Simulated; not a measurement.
A geometry optimisation was started from the structure below. CH(SiH3)3, start shape: tetrahedral.

```xyz
14

C      0.0000     0.0000     0.5556
H      0.0000     0.0000     1.6067
Si     1.7318     0.0000    -0.0567
H      2.6626     0.0000     1.0940
H      1.9651    -1.2082    -0.8790
H      1.9651     1.2082    -0.8790
Si    -0.8659     1.4998    -0.0567
H     -0.2933     1.9032    -1.3605
H     -2.3070     1.2056    -0.2214
H     -0.6961     2.6007     0.9177
Si    -0.8659    -1.4998    -0.0567
H     -0.2933    -1.9032    -1.3605
H     -0.6961    -2.6007     0.9177
H     -2.3070    -1.2056    -0.2214
```
Charge 0, spin multiplicity 1.

### Question
Where does a relaxation with B3LYP (VWN5)/def2-TZVP, restricted take it?

### Answer
After 11 energy evaluations the energy has fallen by 0.347 eV and the intended bonds are there, in a shape that is tetrahedral. The end point (Cs): first-order saddle, 96i cm⁻¹. The lowest imaginary mode moves mainly H4, H5, H6. The symmetry of the start probably held the run here.
Followed downhill from there, the structure relaxes by a further 0.032 eV and now the bonds are those of the previous point, in a shape that is tetrahedral (now against before: another conformation, H–Si–C–Si torsions 42/43/50/51° against 4/56°). The end point (C3): minimum.

Final geometry:
Bond lengths (Å): C1–H2 1.098, C1–Si3 1.885, C1–Si7 1.885, C1–Si11 1.885, Si3–H4 1.483, Si3–H5 1.483, Si3–H6 1.484, Si7–H8 1.483, Si7–H9 1.485, Si7–H10 1.483, Si11–H12 1.483, Si11–H13 1.485, Si11–H14 1.483; angles (°): H2–C1–Si3 106.5, H2–C1–Si7 106.5, H2–C1–Si11 106.5, Si3–C1–Si7 112.3, Si3–C1–Si11 112.3, Si7–C1–Si11 112.3, C1–Si3–H4 110.4, C1–Si3–H5 110.0, C1–Si3–H6 111.0, H4–Si3–H5 108.6, H4–Si3–H6 108.5, H5–Si3–H6 108.3, C1–Si7–H8 110.0, C1–Si7–H9 111.0, C1–Si7–H10 110.4, H8–Si7–H9 108.3, H8–Si7–H10 108.6, H9–Si7–H10 108.5, C1–Si11–H12 110.0, C1–Si11–H13 111.0, C1–Si11–H14 110.4, H12–Si11–H13 108.3, H12–Si11–H14 108.7, H13–Si11–H14 108.5.

Bonds are judged by distance (1.2 times the sum of covalent radii, 1.32 for bridging hydrogen, 1.5 where pieces are held stiffly; atoms across a flat four-ring of two O, N, S or halogen bridges, and doubly bridged s-block atoms, are not joined).
